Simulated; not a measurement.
The numbers below are computed, except where a source is named.
Correlation energies from several functionals, in hartree. Species: H 1s1; Re2+ [Xe] 4f14 5d5; Sr [Kr] 5s2; Rf2+ [Rn] 5f14 7s2. Level of theory: non-relativistic Kohn-Sham, exchange-only PBE, spin-polarised, spherical densities, point nucleus (a radial shooting solver on a logarithmic mesh with Libxc functionals). Every spin shell is full or empty, so the densities are truly spherical. Functionals are evaluated on that one density, not self-consistently.

| functional | H | Re2+ | Sr | Rf2+ |
|---|---|---|---|---|
| PW92 | -0.021905 | -7.5855 | -3.4390 | -11.118 |
| PZ | -0.022044 | -7.5851 | -3.4374 | -11.133 |
| Wigner | 0 | -3.8528 | -1.9961 | -5.5499 |
| Chachiyo | -0.021933 | -7.4977 | -3.3904 | -11.008 |
| PBE | -0.0056346 | -4.4316 | -1.8461 | -6.6907 |
| LYP | 0 | -3.9363 | -1.8339 | -5.7068 |
| PW91 | -0.0062502 | -4.7609 | -2.0031 | -7.1577 |
| AM05 | -0.019126 | -7.1440 | -3.1785 | -10.535 |
| OP (B88) | 0 | -3.8523 | -1.7647 | -5.6221 |
| revTPSS | 0 | -4.4627 | -1.8804 | -6.7357 |
| r2SCAN | 0 | -4.4875 | -1.8701 | -6.7691 |

Run times: 4 timed runs behind this took 0.09 to 0.47 s of wall time each, on one thread (processor not recorded).
